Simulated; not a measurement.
All-electron atom: Po II in [Hg] 6p3.

Calculated with a radial shooting solver on a logarithmic mesh with Libxc functionals: scalar-relativistic Kohn-Sham, PBE, spin-polarised, spherical densities, finite nucleus; open shells are filled with parallel spins first (spin-orbit coupling, left out, can overturn this in heavy ions); Fermi nuclear charge, rms radius 5.5628 fm.

Energy parts (hartree):
part                       energy
total                 -22185.1618
kinetic                25234.0563
electron-nucleus      -55479.2218
Hartree                 8462.5209
exchange-correlation    -402.5172

Orbitals (lengths in bohr, moments of r in powers of bohr):
orbital,occ.,eigenvalue (hartree),<r^4>
1s up,1,-3425.736,3.136e-07
1s down,1,-3425.734,3.136e-07
2s up,1,-618.5989,0.00004479
2s down,1,-618.5983,0.00004479
2p up,3,-527.9427,0.00003776
2p down,3,-527.9414,0.00003776
3s up,1,-150.3744,0.001599
3s down,1,-150.3733,0.001599
3p up,3,-124.5501,0.001805
3p down,3,-124.5488,0.001805
3d up,5,-98.95367,0.001386
3d down,5,-98.95258,0.001386
4s up,1,-35.20857,0.03433
4s down,1,-35.20676,0.03433
4p up,3,-26.74479,0.04633
4p down,3,-26.74285,0.04632
4d up,5,-17.17639,0.06127
4d down,5,-17.17420,0.06126
4f up,7,-6.67327,0.09147
4f down,7,-6.67077,0.09141
5s up,1,-6.62259,0.7685
5s down,1,-6.61727,0.7676
5p up,3,-4.21364,1.343
5p down,3,-4.20832,1.333
5d up,5,-1.53525,4.222
5d down,5,-1.52104,4.000
6s up,1,-0.94262,31.64
6s down,1,-0.87478,30.76
6p up,3,-0.50620,91.24
6p down,0,-0.42822,98.30

The highest occupied level is 6p up at -13.774 eV. Summed over all electrons, <r^2> = 62.16 bohr^2, which gives a Langevin (diamagnetic) susceptibility term of -49.2 x 10^-6 cm^3/mol. Spin moment in Bohr magnetons: 3. The electron density at the nucleus is 3.488e+06 e/bohr^3 (large components only). For comparison, the ionisation energy in NIST's Atomic Spectra Database is 19 eV (semi-empirical). In exact Kohn-Sham theory the highest level is minus the ionisation energy, but local and semilocal functionals leave it too shallow, through self-interaction and a potential that decays too fast; potentials with the right tail come closer.

Timing: the run behind this took 0.38 s of wall time on one thread (processor not recorded).
